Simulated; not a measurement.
A set of 12 reactions (ligand exchange), with CCSD(T)/CBS values in kJ/mol:

```csv
reaction,ΔE
`C=COC(=O)[SiH3]` + `[BH2][AlH][OH]` → `[BH2][AlH][O][SiH3]` + `C=COC=O`,-110.5
`[SiH3][NH][GeH3]` + `CN[SiH2]O` → `C[N]([GeH3])[SiH2]O` + `N[SiH3]`,-0.7
`[AlH2][SiH2][SiH2][GaH2]` + PH₃ → `P[SiH2][GaH2]` + `[AlH2][SiH3]`,3.1
`C[NH][ZnH]` + `NCF` → `FC[NH][ZnH]` + CH₃NH₂,-7.7
`NC(=O)[SiH2]F` + `O[SiH](F)F` → `F[SiH2]O[SiH](F)F` + `NC=O`,-137.8
`C[SiH](Cl)[SiH2]O` + `PS` → `O[SiH2]PS` + `C[SiH2]Cl`,-33.6
`C[SiH](F)N[SiH](O)O` + `O[SiH2]O` → `C[SiH](F)O[SiH2]O` + `N[SiH](O)O`,-52.5
`[CH3][Zn][S][Si](Cl)(Cl)Cl` + H₂Te → `[CH3][Zn][TeH]` + `S[Si](Cl)(Cl)Cl`,2.4
`O[SiH2]S[SiH3]` + `[SH][GeH3]` → `O[SiH2][S][GeH3]` + `[SiH3]S`,1.9
`CB[SiH](F)F` + H–F → `CBF` + `F[SiH2]F`,-175.1
`C=[CH][AlH][F]` + CH₃OH → `C[O][AlH][F]` + `C=C`,-128.9
`N#C[SiH2]Cl` + `N[Si](Cl)(Cl)Cl` → `Cl[SiH2]N[Si](Cl)(Cl)Cl` + `C#N`,-36.2
```

Isolated molecules relaxed with PBE0-D4/def2-TZVP; ΔE leaves out vibrations. CCSD(T)/CBS is the MP2 limit (def2-TZVPP, def2-QZVPP) plus CCSD(T) − MP2 in def2-TZVPP, frozen cores. This one scheme is used for every species. DFT in def2-TZVPP. B3LYP here is the variant with VWN-RPA as its local correlation; programs differ in this. Elements past krypton have def2 core potentials. For Ga, Ge, Te outer-core shells are correlated without core-valence functions, which leaves a few kJ/mol of doubt a bond. Scalar relativity is left out up to krypton. Each species was taken in one conformer, which may not be the lowest. Close contacts that the SMILES don't draw, and that count in the energies: Cl···Zn 2.90 Å in `[CH3][Zn][S][Si](Cl)(Cl)Cl`.

Task: Give the mean, mean absolute and largest difference (level minus CCSD(T)/CBS, kJ/mol) for: PBE0-D4, B3LYP-D4, ωB97X-V, ωB97M-V, B2PLYP, PBE, PBE0, B3LYP, HF/def2-TZVPP, SCS-MP2/def2-TZVPP, CCSD/def2-TZVPP, HF/def2-QZVPP, SCS-MP2/def2-QZVPP, HF/CBS(def2). (An estimate is asked.)

Result: The calculation gave: 
| level | mean | mean absolute | largest |
| --- | --- | --- | --- |
| PBE0-D4 | 4.2 | 4.3 | 9.4 |
| B3LYP-D4 | -0.1 | 2.0 | -5.5 |
| ωB97X-V | 0.9 | 2.0 | -4.2 |
| ωB97M-V | 0.1 | 2.1 | -8.5 |
| B2PLYP | -1.4 | 3.8 | -13.4 |
| PBE | 7.1 | 8.0 | 20.7 |
| PBE0 | 4.0 | 4.9 | 11.9 |
| B3LYP | -0.4 | 5.2 | 14.0 |
| HF/def2-TZVPP | -9.1 | 12.9 | -28.1 |
| SCS-MP2/def2-TZVPP | -2.9 | 3.5 | -12.1 |
| CCSD/def2-TZVPP | -1.4 | 2.5 | -6.7 |
| HF/def2-QZVPP | -9.8 | 13.5 | -30.5 |
| SCS-MP2/def2-QZVPP | -3.1 | 3.6 | -9.5 |
| HF/CBS(def2) | -9.9 | 13.6 | -30.9 |

The largest T1 diagnostic in the set is 0.016, for `C=COC(=O)[SiH3]` (customary mark 0.02).

CCSD(T)/CBS is a level of theory with its own doubt, and the functionals carry their triple-zeta basis error, so these figures describe this set and don't rank the functionals.

Wall-clock times of runs on species here (2 to 15 atoms): PBE0-D4/def2-TZVPP single point (48 runs), 0.15 to 6 s each on 2 to 4 threads, plus one NVIDIA H100 GPU for 5 of the runs; B97M-V/def2-TZVPP single point (38 runs), 0.45 to 16 s each on 2 to 4 threads, plus one NVIDIA H100 GPU for one of the runs; MP2/def2-QZVPP single point (31 runs), 3.9 to 39 s each on 2 to 4 threads, plus one NVIDIA H100 GPU for 4 of the runs; PBE0-D4/def2-TZVP vibrational analysis (38 runs), 1.2 s to 3.9 min each on 2 to 4 threads, plus one NVIDIA H100 GPU for one of the runs. They ran on various AMD EPYC, Arm Neoverse and Intel Xeon processors (where recorded). Some hosts and some GPUs were shared, and the program was a development build.
